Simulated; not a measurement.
Values are calculated unless marked as measured or tabulated.
All-electron atom: Bh XI in [Rn] 5f11.

Code: a radial shooting solver on a logarithmic mesh with Libxc functionals. Model: Dirac Kohn-Sham, PBE, spin-unpolarised, spherical densities, point nucleus; open shells fill j = l - 1/2 first.

Energy parts (eV):
total: -1139018.93
kinetic: 1574553.88
electron-nucleus: -3091979.31
Hartree: 395708.74
exchange-correlation: -17302.24

Orbitals (lengths in bohr, moments of r in powers of bohr; r(90%) holds 90 % of the orbital's charge):
orbital,occ.,eigenvalue (eV),r(90%),<1/r>,<r^4>,small-component weight
1s1/2,2,-170332.9,0.0201,169.7,8.184e-08,1.85e-01
2s1/2,2,-33986.64,0.0703,44.62,0.00001017,4.51e-02
2p1/2,2,-32884.99,0.0599,44.29,5.511e-06,4.52e-02
2p3/2,4,-24464.92,0.0767,27.21,0.00001446,3.52e-02
3s1/2,2,-9100.908,0.171,15.74,0.0003646,1.58e-02
3p1/2,2,-8610.233,0.164,15.57,0.0003008,1.57e-02
3p3/2,4,-6594.628,0.195,11.02,0.0006035,1.27e-02
3d3/2,4,-5885.786,0.173,10.92,0.0003670,1.26e-02
3d5/2,6,-5523.672,0.181,10.19,0.0004403,1.20e-02
4s1/2,2,-2645.535,0.355,6.706,0.006935,6.05e-03
4p1/2,2,-2417.200,0.355,6.566,0.006821,5.93e-03
4p3/2,4,-1853.307,0.412,5.016,0.01248,4.79e-03
4d3/2,4,-1513.578,0.410,4.847,0.01205,4.56e-03
4d5/2,6,-1418.654,0.426,4.586,0.01401,4.32e-03
4f5/2,6,-971.8017,0.411,4.365,0.01198,3.97e-03
4f7/2,8,-944.4158,0.418,4.267,0.01285,3.87e-03
5s1/2,2,-772.6370,0.696,3.078,0.1043,2.22e-03
5p1/2,2,-674.9827,0.718,2.956,0.1169,2.11e-03
5p3/2,4,-518.6019,0.833,2.361,0.2124,1.66e-03
5d3/2,4,-380.1707,0.904,2.158,0.2904,1.43e-03
5d5/2,6,-357.2363,0.940,2.054,0.3392,1.34e-03
5f5/2,6,-195.9160,1.15,1.685,0.7563,9.48e-04
5f7/2,5,-191.2925,1.18,1.647,0.8174,9.15e-04
6s1/2,2,-248.2149,1.40,1.392,1.706,6.73e-04
6p1/2,2,-213.5671,1.50,1.291,2.219,5.95e-04
6p3/2,4,-178.0447,1.73,1.064,3.975,4.56e-04

The highest occupied level is 6p3/2 at -178.04 eV. Summed over all electrons, <r^2> = 29.65 bohr^2, which gives a Langevin (diamagnetic) susceptibility term of -23.5 x 10^-6 cm^3/mol. For comparison, the ionisation energy in NIST's Atomic Spectra Database is 198 eV (theoretical). In exact Kohn-Sham theory the highest level is minus the ionisation energy, but local and semilocal functionals leave it too shallow, through self-interaction and a potential that decays too fast; potentials with the right tail come closer.

Beside tabulated values, note that spin-unpolarised runs miss the spin-polarisation part of the exchange energy of open shells.

Run time: the calculation behind this needed 0.2 s of wall time on one thread (processor not recorded).
